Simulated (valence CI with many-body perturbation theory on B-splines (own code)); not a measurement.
## Level structure of Bk81+

Calculated by configuration interaction combined with many-body perturbation theory (CI+MBPT): six valence electrons over a frozen Dirac-Fock core [Ne], a basis of 9 s, 9 p, 8 d, 6 f, 3 g, 1 h functions for each j, with the one-electron correlation potential Σ1, the two-electron term Σ2, the three-electron term Σ3, Breit, model QED; selected CI, second order for the rest, scaled by the run's own slope (own B-spline code, finite nucleus).

The last digits are not significant, and no measured levels were compared; by estimate large intervals hold to a few tenths of a per cent, small ones and those within an open d or f shell to about a per cent. Among the levels kept, up to 1400 cm⁻¹ of a level comes from second order outside the variational space, and about a tenth of that is noise between levels of different J, which matters for small intervals.

Levels 46 to 55 of 55, with energies above the lowest level, (3s^2 3p1/2^2 3p3/2^2) J=2. "Leading %" is the weight of the configuration and term that name the level; weights of strongly mixed levels are sums over their largest components and can fall short, and the name can then belong to a minority configuration. In the jj column 3d3/2^4 stands for four electrons in 3d with j = 3/2. Lifetimes count E1, E2, E3, M1 and M2 decay at the calculated energies, and are blank where another channel may lead or the interval is too uncertain; long ones can be off by a factor of two.

```json
{"No.": "46", "Configuration": "3s²3p²3d²", "Term": "⁵G", "J": "2", "E (eV)": "1991.1", "Leading %": "18", "g": "0.856", "Lifetime": "273 fs", "Leading jj": "3s^2 3p1/2 3p3/2 3d3/2^2 (64 %)"}
{"No.": "47", "Configuration": "3s²3p³3d", "Term": "¹F°", "J": "3", "E (eV)": "1999.8", "Leading %": "36", "g": "1.098", "Lifetime": "62.8 ps", "Leading jj": "3s^2 3p1/2 3p3/2^2 3d5/2 (100 %)"}
{"No.": "48", "Configuration": "3s3p⁴3d", "Term": "³P", "J": "0", "E (eV)": "2000.3", "Leading %": "55", "g": "", "Lifetime": "110 fs", "Leading jj": "3s 3p1/2^2 3p3/2^2 3d3/2 (72 %)"}
{"No.": "49", "Configuration": "3s3p⁴3d", "Term": "³D", "J": "1", "E (eV)": "2000.8", "Leading %": "31", "g": "0.401", "Lifetime": "271 fs", "Leading jj": "3s 3p1/2^2 3p3/2^2 3d3/2 (49 %)"}
{"No.": "50", "Configuration": "3s3p⁴3d", "Term": "³G", "J": "3", "E (eV)": "2002.7", "Leading %": "18", "g": "0.945", "Lifetime": "90.9 fs", "Leading jj": "3s 3p1/2^2 3p3/2^2 3d3/2 (58 %)"}
{"No.": "51", "Configuration": "3s²3p³3d", "Term": "³D°", "J": "2", "E (eV)": "2004.5", "Leading %": "48", "g": "1.124", "Lifetime": "451 fs", "Leading jj": "3s^2 3p1/2 3p3/2^2 3d5/2 (99 %)"}
{"No.": "52", "Configuration": "3s²3p³3d", "Term": "³S°", "J": "1", "E (eV)": "2006.8", "Leading %": "41", "g": "1.339", "Lifetime": "351 fs", "Leading jj": "3s^2 3p1/2 3p3/2^2 3d5/2 (98 %)"}
{"No.": "53", "Configuration": "3s3p⁴3d", "Term": "³D", "J": "2", "E (eV)": "2011.2", "Leading %": "29", "g": "1.119", "Lifetime": "104 fs", "Leading jj": "3s 3p1/2^2 3p3/2^2 3d3/2 (82 %)"}
{"No.": "54", "Configuration": "3s²3p³3d", "Term": "¹F°", "J": "3", "E (eV)": "2015.8", "Leading %": "45", "g": "1.098", "Lifetime": "366 fs", "Leading jj": "3s^2 3p1/2 3p3/2^2 3d5/2 (99 %)"}
{"No.": "55", "Configuration": "3s²3p³3d", "Term": "³P°", "J": "2", "E (eV)": "2017.0", "Leading %": "48", "g": "1.223", "Lifetime": "308 fs", "Leading jj": "3s^2 3p1/2 3p3/2^2 3d5/2 (98 %)"}
```

Time and hardware: the calculation behind this took 7.6 min of wall time on one thread of Intel Xeon at 2.3 GHz. The host was shared with other jobs, which can slow a run.
